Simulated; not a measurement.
Reaction (substitution at a C–Al bond): `C[CH](C)[Al]([OH])[OH]` + `CC(C)[O][Ge][OH]` → `CC(C)[O][Ge][O]C(C)C` + `[OH][AlH][OH]`

Program: an electronic-structure code. Geometries: PBE0-D4/def2-TZVP. ΔE: electronic, gas phase. CCSD(T)/CBS adds triple-zeta CCSD(T) − MP2 to the extrapolated MP2 energy (def2 sets, frozen cores). This one scheme is used for every species. DFT in def2-TZVPP. For Ge outer-core shells are correlated without core-valence functions, which leaves a few kJ/mol of doubt a bond. Scalar relativity is left out up to krypton. One conformer a species, not always the lowest.

`C[CH](C)[Al]([OH])[OH]`:

Z-matrix (Å, degrees):
```
C
C 1 1.530
H 1 1.094 2 112.5
H 1 1.097 2 110.9 3 120.1
H 1 1.094 2 111.5 3 -120.6
C 2 1.531 1 110.4 3 -174.6
Al 2 1.955 1 112.0 3 60.8
H 2 1.097 1 108.5 3 -56.4
H 6 1.097 2 110.9 1 55.4
H 6 1.094 2 112.5 1 175.4
H 6 1.094 2 111.5 1 -63.6
O 7 1.699 2 119.7 1 -127.9
O 7 1.699 2 117.7 1 52.7
H 12 0.955 7 125.5 2 -179.0
H 13 0.954 7 125.9 2 179.1
```

`CC(C)[O][Ge][OH]`:

Z-matrix (Å, degrees):
```
C
C 1 1.517
H 1 1.095 2 110.3
H 1 1.091 2 110.4 3 119.7
H 1 1.093 2 111.0 3 -119.9
C 2 1.518 1 111.9 3 59.2
O 2 1.416 1 109.8 3 -66.9
H 2 1.098 1 108.4 3 178.3
H 6 1.093 2 110.8 1 -178.4
H 6 1.092 2 110.4 1 61.9
H 6 1.094 2 111.3 1 -57.6
Ge 7 1.797 2 127.8 1 90.1
O 12 1.778 7 93.8 2 -177.0
H 13 0.965 12 111.0 7 0.4
```

`CC(C)[O][Ge][O]C(C)C`:

```xyz
23

C     0.221   -0.894   -3.383
C     0.144   -0.152   -2.065
C    -0.602    1.162   -2.187
O     1.477    0.093   -1.628
Ge    2.064    0.233    0.037
O     0.490   -0.002    0.867
C     0.398   -0.006    2.282
C    -0.500    1.134    2.719
C    -0.122   -1.354    2.737
H     0.772   -1.829   -3.264
H    -0.781   -1.128   -3.752
H     0.735   -0.286   -4.131
H    -0.368   -0.776   -1.324
H    -0.664    1.656   -1.215
H    -1.619    0.997   -2.551
H    -0.087    1.825   -2.887
H     1.398    0.148    2.723
H    -1.494    1.014    2.282
H    -0.094    2.092    2.389
H    -0.599    1.157    3.807
H    -1.108   -1.540    2.303
H     0.548   -2.155    2.416
H    -0.209   -1.392    3.826
```

`[OH][AlH][OH]`:

Cartesian coordinates in Å:
```
O 0.672 1.210 0.602
Al 0.476 -0.324 -0.083
O -1.016 -0.975 -0.542
H -0.019 1.840 0.792
H 1.757 -1.196 -0.307
H -1.869 -0.554 -0.462
```

CCSD(T)/CBS gives +0.37 eV.

**Question.** Another level gave +0.23 eV. Which?
A. r2SCAN/def2-TZVPP
B. HF/def2-TZVPP
C. CCSD(T)/def2-TZVPP
D. PBE/def2-TZVPP

**Answer.** B. HF/def2-TZVPP 0.23, CCSD(T)/def2-TZVPP 0.34, PBE 0.44, r2SCAN 0.39 eV.

Largest T1 diagnostic among the species: 0.014.

In def2-TZVPP, CCSD(T) changes the Hartree–Fock value by +0.11 eV (the triples alone add −0.00 eV) and MP2 changes it by +0.16 eV. The D4 term adds −0.04 eV with B3LYP and −0.03 eV with PBE0; it sums over pairs of atoms, weighted by their polarisabilities, and B3LYP, whose exchange is more repulsive, gets the larger term.

B3LYP here is the variant with VWN-RPA as its local correlation; programs differ in this.

CCSD(T)/CBS has its own doubt, a few kJ/mol and more with outer-core shells, so smaller differences from it don't rank the levels.

Wall-clock times of runs on species here (6 to 23 atoms): PBE0-D4/def2-TZVPP single point (4 runs), 0.45 to 2.9 s each on 2 to 4 threads, plus one NVIDIA H100 GPU for 2 of the runs; PBE0-D4/def2-TZVP relaxation (4 runs), 2.6 to 26 s each on 2 to 4 threads, plus one NVIDIA H100 GPU for 2 of the runs; CCSD(T)/def2-TZVPP single point (4 runs), 2.7 s to 4.9 min each on 2 to 4 threads, plus one NVIDIA H100 GPU for 2 of the runs; PBE0-D4/def2-TZVP vibrational analysis (2 runs), 11 s to 3.4 min each on 4 threads. They ran on AMD EPYC 7R13 or Intel Xeon 6975P-C. The hosts and some GPUs were shared, and the program was a development build.
